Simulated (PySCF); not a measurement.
RuCp(CO)2(eta1-allyl), C10H10O2Ru (singlet state).
Bonds: Ru1–C2, Ru1–C3, Ru1–C4, Ru1–C5, Ru1–C6, Ru1–C12, Ru1–C14, Ru1–C16, C2–C3, C2–C6, C3–C4, C4–C5, C5–C6, C12–O13, C14–O15, C16–C17, C17–C18. Hydrogens: H7 on C2; H8 on C3; H9 on C4; H10 on C5; H11 on C6; H19, H20 on C16; H21 on C17; H22, H23 on C18.

Method: PySCF, PBE0-D3(BJ)/def2-SVP geometry optimisation, gas phase, def2 core potentials past Kr; density fitting, grid level 1; the optimiser is geomeTRIC in internal coordinates, started from a GFN2-xTB structure with every atom displaced at random (about 0.03 Å).

Step 0: E = -17181.8129 eV
```
atom  x, y, z in Å  |  force x, y, z in eV/Å
Ru1     0.2483    0.4662    0.2339   -3.153   2.773   0.256
C2      0.1550    1.6562    2.1919   -0.507   1.769   0.073
C3      1.1671    0.7330    2.2037    6.729   1.956   1.587
C4      0.7716   -0.5629    2.0933   -5.732  -1.271  -0.116
C5     -0.7454   -0.4538    2.0216    2.233   1.365   0.542
C6     -1.0621    0.9604    2.0439   -0.597  -2.162   0.627
H7      0.2843    2.7259    2.3841   -0.066  -0.147  -0.325
H8      2.3105    0.9803    2.4293   -2.536  -0.239  -0.698
H9      1.2009   -1.4767    2.3472    1.346  -1.527   0.122
H10    -1.4609   -1.2511    2.1436   -0.224  -0.418  -0.456
H11    -2.0670    1.3568    2.2075    0.078   0.055  -0.507
C12     1.6812    0.2797   -0.8331   -5.079   0.410   3.866
O13     2.5198    0.1643   -1.5219    6.543  -0.816  -5.044
C14    -0.4742    1.8614   -0.9042    2.103  -3.374   2.221
O15    -0.8055    2.6762   -1.5956   -1.220   2.373  -1.756
C16    -0.8513   -0.8861   -0.9312    0.191  -0.803  -0.737
C17    -0.6122   -0.8218   -2.4104   -1.625   0.709   1.571
C18     0.1761   -1.6343   -3.0609    2.550  -1.989  -3.071
H19    -1.9208   -0.8027   -0.7253   -0.328   0.483   0.130
H20    -0.5958   -1.8823   -0.5563    0.293  -0.260  -0.051
H21    -1.2235   -0.0888   -2.9659    0.390   0.047   0.062
H22     0.7878   -2.4903   -2.6127   -0.865   1.230  -0.215
H23     0.3732   -1.5200   -4.2042   -0.522  -0.167   1.920
```

Step 1: E = -17183.1253 eV
```
atom  x, y, z in Å  |  force x, y, z in eV/Å
Ru1     0.2531    0.4905    0.2621   -0.660   0.976  -0.627
C2      0.1441    1.7004    2.2079    0.058  -0.194  -0.042
C3      1.2164    0.7842    2.2637    0.291  -0.147   0.283
C4      0.6970   -0.5395    2.1654   -1.374  -0.922   0.531
C5     -0.7423   -0.4352    2.0475    0.961   0.458   0.627
C6     -1.0705    0.9466    2.0568   -0.050  -0.215   0.320
H7      0.2475    2.7754    2.3420   -0.127   0.066  -0.226
H8      2.2605    1.0238    2.4362    0.151   0.135  -0.083
H9      1.1500   -1.4996    2.4083    0.478   0.147  -0.333
H10    -1.4559   -1.2565    2.1014    0.065  -0.028  -0.340
H11    -2.0852    1.3313    2.1435   -0.004   0.145  -0.378
C12     1.7559    0.2973   -0.8347   -1.163  -0.228   0.845
O13     2.6661    0.1891   -1.5081    0.917  -0.044  -0.593
C14    -0.3872    1.8131   -0.8825    0.574  -0.910   0.394
O15    -0.7437    2.6422   -1.5781   -0.423   0.754  -0.480
C16    -0.8348   -0.9473   -0.9146    0.480  -0.765  -0.330
C17    -0.6274   -0.9026   -2.3902   -0.727   0.867  -0.295
C18     0.1310   -1.6357   -3.2108    0.340  -0.407   0.899
H19    -1.9054   -0.8148   -0.6811    0.116   0.201  -0.052
H20    -0.5574   -1.9458   -0.5361    0.148   0.067   0.090
H21    -1.2171   -0.1148   -2.8768   -0.069   0.148  -0.065
H22     0.7494   -2.4106   -2.7531    0.180  -0.278  -0.168
H23     0.2131   -1.5017   -4.2904   -0.161   0.174   0.024
```

Task: Estimate the geometry and energy of step 2. (The exact step hangs on the optimiser's Hessian estimate; all steps are aligned on step 1, rigid shifts and turns removed.)

Result: E = -17183.1018 eV, largest force 1.947 eV/Å
```
atom  x, y, z in Å  |  force x, y, z in eV/Å
Ru1     0.2207    0.5192    0.2322    0.200   0.405  -0.425
C2      0.1556    1.6614    2.1994    0.339  -0.479   0.059
C3      1.2434    0.7383    2.2370   -1.374  -0.439  -0.122
C4      0.6870   -0.5949    2.1161    0.609  -0.190   0.546
C5     -0.7117   -0.4606    2.0183   -0.590  -0.320   0.390
C6     -1.0647    0.9086    2.0505    0.279   0.215   0.215
H7      0.2494    2.7387    2.3141   -0.066   0.077  -0.120
H8      2.2747    0.9783    2.3688    0.818   0.223   0.055
H9      1.1843   -1.5639    2.2709    0.081   0.461  -0.299
H10    -1.4184   -1.2913    2.0044    0.024   0.045  -0.211
H11    -2.0790    1.3008    2.0974    0.015   0.059  -0.214
C12     1.7103    0.3410   -0.8926    0.380  -0.298  -0.145
O13     2.6392    0.2560   -1.5726   -0.688   0.094   0.531
C14    -0.4158    1.8480   -0.8667   -0.149   0.283  -0.269
O15    -0.8147    2.7103   -1.5159    0.015  -0.066   0.064
C16    -0.8562   -0.9029   -0.9622   -0.773   0.607   0.534
C17    -0.6911   -0.7793   -2.4222    1.086  -1.378   0.844
C18     0.1617   -1.6714   -2.9541   -0.545   0.719  -1.198
H19    -1.9156   -0.7522   -0.6937    0.016  -0.008   0.197
H20    -0.5448   -1.9050   -0.6144   -0.022   0.253  -0.101
H21    -1.2055    0.0053   -2.9999    0.185  -0.238   0.100
H22     0.7033   -2.4533   -2.4256   -0.112   0.027   0.454
H23     0.3451   -1.6415   -4.0109    0.271  -0.051  -0.884
```

The energy changes by +0.0235 eV. The first-order estimate −F·Δx gives -0.5842 eV and the mean of the old and new forces, exact on a quadratic surface, +0.0488 eV. The step makes an angle of 78° with the force vector and moves no atom by more than 0.339 Å. The energy falls at the start of this step and ends higher, so the step passed the lowest point of its straight line.

What follows is the cost of the whole optimisation. Time: 13 min wall, 29 min CPU; peak memory 1.9 GiB. Hardware: 2 threads of an AMD EPYC 7571, shared host with 64 logical CPUs at a one-minute load of 48.
